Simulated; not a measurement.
All-electron atom: Md XCI in [Ne] 3s1. Calculated with a radial shooting solver on a logarithmic mesh with Libxc functionals: Dirac Kohn-Sham, PBEsol, spin-unpolarised, spherical densities, finite nucleus; Fermi nuclear charge, rms radius 5.89 fm (estimated from 0.836 A^(1/3) + 0.57 fm).

Normalised radial functions P(r) = r R(r) (large component), r in bohr:

```
   r/bohr * 1s1/2, o 2p3/2 (the largest magnitude, 7.35, reaches the edge; | marks zero, & curves that meet)
0.0006167 o                   *
0.0007593 o                      *
0.0009424 o                         *
  0.00117 o                            *
  0.00144 o                                *
 0.001787 |o                                   *
 0.002218 |o                                       *
 0.002753 |o                                           *
 0.003389 | o                                             *
 0.004207 |  o                                                *
 0.005221 |   o                                                 *
 0.006428 |     o                                                *
 0.007978 |       o                                              *
 0.009901 |         o                                         *
  0.01219 |             o                                 *
  0.01513 |                 o                      *
  0.01878 |                     o          *
   0.0233 |                       * o
  0.02869 |               *             o
  0.03561 |         *                     o
   0.0442 |    *                          o
  0.05441 | *                          o
  0.06753 |*                     o
  0.08382 *               o
   0.1032 *        o
   0.1281 *   o
    0.159 *o
   0.1973 &
   0.2429 &
   0.3015 &
   0.3741 &
```

1s1/2: eigenvalue -155705 eV, 0 radial nodes, <r> = 0.0118 bohr, 90 % of the charge inside 0.0221 bohr. 2p3/2: eigenvalue -30592 eV, 0 radial nodes, <r> = 0.0494 bohr, 90 % of the charge inside 0.0801 bohr.

The run behind this took 0.03 s (wall time) on one thread (processor not recorded).
